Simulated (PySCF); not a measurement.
A GIAO shielding run with PySCF 2.14 (density fitting, scalar relativity only through the core potential, gas phase) on `CC#[N]->[Au][SiH3]`, C₂H₆AuNSi:

```
{"job": {"kind": "nmr", "xc": "PBE0", "basis": {"default": "pcSseg-1", "Au": "def2-TZVP"}}, "charge": 0, "multiplicity": 1}
Au    -0.019345     0.012930    -1.329405
N      0.004477    -0.006621     0.836047
C      0.023288    -0.016896     1.989218
C      0.043939    -0.031886     3.436929
H      0.264594     0.975145     3.818644
H      0.816761    -0.728239     3.792425
H     -0.934258    -0.355179     3.820571
Si    -0.044296     0.033673    -3.655252
H      1.295798     0.360616    -4.250709
H     -1.003801     1.045408    -4.214948
H     -0.447165    -1.288951    -4.243510
```

Hardware: 1 thread of an Arm Neoverse V2, shared host. The job also computes population analyses, field gradients.

Problem. How large is the calculation?

Solution. 58 electrons, 145 basis functions and 810 auxiliary functions.

Problem. How long does it take?

Solution. 14 s of wall time, with 15 SCF cycles and 5 response iterations. Times on a shared host scatter by some tens of per cent.

Problem. And these other runs on the same molecule and hardware: GIAO shielding at KT2/pcSseg-1 (def2-TZVP on Au)?

Solution. KT2/pcSseg-1 (def2-TZVP on Au): 145 functions, 18 s.
